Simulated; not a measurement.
Q: Species: Ra26+. Configuration: [Kr] 4d10 4f14 5s2. Calculated with a radial shooting solver on a logarithmic mesh with Libxc functionals: Dirac Kohn-Sham, BLYP, spin-unpolarised, spherical densities, finite nucleus; Fermi nuclear charge, rms radius 5.7211 fm. Some entries of the table are withheld. Estimate them.

orbital  occ.  eigenvalue (hartree)  <r^2> (bohr^2)  r(max) (bohr)
1s1/2       2             -3844.450       0.0002964            (1)
2s1/2       2                   (2)        0.004396        0.05189
2p1/2       2             -701.1278        0.003053        0.03742
2p3/2       4             -588.0006        0.004222        0.04584
3s1/2       2             -198.5599             (3)         0.1461
3p1/2       2             -186.9179         0.02557         0.1355
3p3/2       4             -161.0994         0.03174         0.1523
3d3/2       4             -142.1861             (4)         0.1175
3d5/2       6             -136.8180             (5)         0.1220
4s1/2       2             -66.58482          0.1316            (6)
4p1/2       2             -61.37263          0.1316         0.3215
4p3/2       4             -54.68023          0.1589         0.3542
4d3/2       4                   (7)          0.1586         0.3422
4d5/2       6                   (8)          0.1671         0.3517
4f5/2       6             -33.88262          0.1591         0.3008
4f7/2       8             -33.55642          0.1631         0.3049
5s1/2       2             -30.57339          0.5002         0.6573

A: 
(1) 1s1/2 r(max) (bohr): 0.008784
(2) 2s1/2 eigenvalue (hartree): -726.5188
(3) 3s1/2 <r^2> (bohr^2): 0.02837
(4) 3d3/2 <r^2> (bohr^2): 0.02393
(5) 3d5/2 <r^2> (bohr^2): 0.02558
(6) 4s1/2 r(max) (bohr): 0.3253
(7) 4d3/2 eigenvalue (hartree): -46.22693
(8) 4d5/2 eigenvalue (hartree): -44.96297

Timing: the run behind this took 0.1 s on one thread (processor not recorded).
